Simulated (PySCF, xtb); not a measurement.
methyl(prop-1-en-2-yl)silane (C4H10Si), SMILES C=C(C)[SiH2]C.

GFN2-xTB in xtb at its own geometry gives an orbital gap of 4.65 eV and a dipole moment of 0.67 D.

Geometry: PBE-D3(BJ)/def2-SVP. The values are those of a single conformer.

Question: What does PBE/def2-TZVP run with PySCF give? (The exact figures need the calculation; the answer reports its results.)

Answer: gap 5.10 eV (levels -6.31 and -1.20 eV), dipole 0.91 D.
